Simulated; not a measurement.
An input meant for SeS3 (charge 0, singlet).

```yaml
crystal:
  periodic: [true, true, true]
  atoms:
    - {symbol: S, position_ang: [2.673753, 0.121157, -0.232052]}
    - {symbol: S, position_ang: [-0.840093, 0.815826, 0.044150]}
    - {symbol: S, position_ang: [-2.616857, -0.097413, 0.222443]}
    - {symbol: Se, position_ang: [0.783207, -0.839571, -0.034541]}
basis:
  gaussian: {orbitals: 6-31G}
hamiltonian: {xc: {name: CAM-B3LYP}}
output: {forces: true}
```

```sh
$ dft run in.yaml --threads 2 --pin off --events-out ev --progress --plain --max-ram 4352MiB
```

Output, abridged:

```
Error: YAML parse error: error: line 2 column 3: crystal: missing field `lattice` (a structure is typed as `lattice` and `atoms`, a molecule's as `atoms` in Å alone, or read from a run's directory, `checkpoint`)
 --> <input>:2:3
1 | crystal:
2 |   periodic: [true, true, true]
3 |   atoms:
4 |     - {symbol: S, position_ang: [2.673753, 0.121157, -0.232052]}
```

Something in this input is off. What?

The species is marked periodic without a cell. The input was rejected before any iteration.

Run time: the run behind this (4 atoms in its input) lasted 0.05 s of wall time on 2 threads of Intel Xeon 6975P-C. The host was shared with other jobs. The program was a development build.
